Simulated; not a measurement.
The numbers below are computed, except where a source is named.
The actinium ion Ac3+, 86 electrons, occupied as [Rn] 7s(up 0, down 0).

Code: a radial shooting solver on a logarithmic mesh with Libxc functionals. Model: scalar-relativistic Kohn-Sham, PBE, spin-polarised, spherical densities, finite nucleus; Fermi nuclear charge, rms radius 5.6697 fm.

Energy parts (hartree):
total: -25690.2031
kinetic: 29789.2308
electron-nucleus: -64599.6998
Hartree: 9564.3163
exchange-correlation: -444.0505

Orbitals (lengths in bohr, moments of r in powers of bohr):
orbital	occ.	eigenvalue (hartree)	<r>	<r^4>	<1/r>
1s	2	-3932.607	0.01433	2.334e-07	115.7
2s	2	-726.7448	0.06021	0.00003248	27.25
2p	6	-610.8027	0.05562	0.00002864	23.16
3s	2	-181.8484	0.1553	0.001149	10.07
3p	6	-149.3584	0.1588	0.001339	8.909
3d	10	-119.6300	0.1442	0.001031	8.297
4s	2	-45.79152	0.3378	0.02373	4.380
4p	6	-35.15845	0.3625	0.03252	3.884
4d	10	-23.93701	0.3773	0.04156	3.507
4f	14	-11.86482	0.3787	0.05182	3.154
5s	2	-10.45278	0.7143	0.4572	1.942
5p	6	-7.24351	0.8044	0.7571	1.679
5d	10	-3.75001	0.9599	1.678	1.373
6s	2	-2.28266	1.589	11.26	0.8235
6p	6	-1.51585	1.922	24.75	0.6679
7s	0	-0.74903	3.475	246.4	0.3665

The highest occupied level is 6p at -41.248 eV. Summed over all electrons, <r^2> = 52.04 bohr^2, which gives a Langevin (diamagnetic) susceptibility term of -41.2 x 10^-6 cm^3/mol. The electron density at the nucleus is 5.31e+06 e/bohr^3 (large components only). The density falls to 0.001 e/bohr^3 at r = 3.69 bohr.

Run time: the calculation behind this took 0.3 s on one thread (processor not recorded).
